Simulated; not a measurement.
# Ligand exchange: GaH2(CH3) + CH4S → GaH(CH3)(SH) + CH4

Species: GaH2(CH3), singlet; CH4S (methanethiol) `CS`, singlet; GaH(CH3)(SH), singlet; CH4 (methane) `C`, singlet. The partners trade H for SH: Ga–H and C–SH bonds give way to Ga–SH and C–H.

Shapes, held fixed at every level: PBE0-D4/def2-TZVP. Flexible molecules stand in one conformer, not always the lowest. Programs: an electronic-structure code. Electronic energies: no zero-point or thermal term.

```tsv
level	kind	ΔE (kJ/mol)	less CCSD(T)/def2-TZVPP	core time (sum over the molecules)
HF/def2-TZVPP	Hartree–Fock	-167.2	+5.7	–
SPW92/def2-TZVPP	LDA	-169.7	+3.2	6.5 s
r2SCAN0-D4/def2-TZVPP	global hybrid	-175.9	-3.0	23 s
wB97M-V/def2-TZVPP	range-separated hybrid	-168.2	+4.7	46 s
B2PLYP/def2-TZVPP	double hybrid	-172.6	+0.3	20 s
MP2/def2-SVP	perturbation theory	-180.6	-7.7	–
CCSD(T)/def2-TZVPP	coupled cluster or CI	-172.9	0.0	2.4 min
```

The highest level, CCSD(T)/def2-TZVPP, gives ΔE = -172.9 kJ/mol; the levels span -180.6 to -167.2. The column of differences is taken from that level and isn't an error. No measured value is set beside it here. Relativity is left out for Ga. Outer-core shells of Ga are correlated, in sets that cover them unevenly. Core time is wall time times threads, on shared x86 and Arm servers, and rough.

Timing: 27 timed runs behind this (inputs of 5 to 8 atoms) took 0.2 s to 2 min of wall time each (median 1.4 s), on 2 to 4 threads of Intel Xeon 6975P-C (where recorded). Of these: CCSD(T)/def2-SVP single point (4 runs), 0.2 to 3.1 s each; CCSD(T)/def2-TZVPP single point (4 runs), 0.55 to 52 s each. This isn't a like-for-like benchmark. Some hosts were shared with other jobs. The program was a development build.
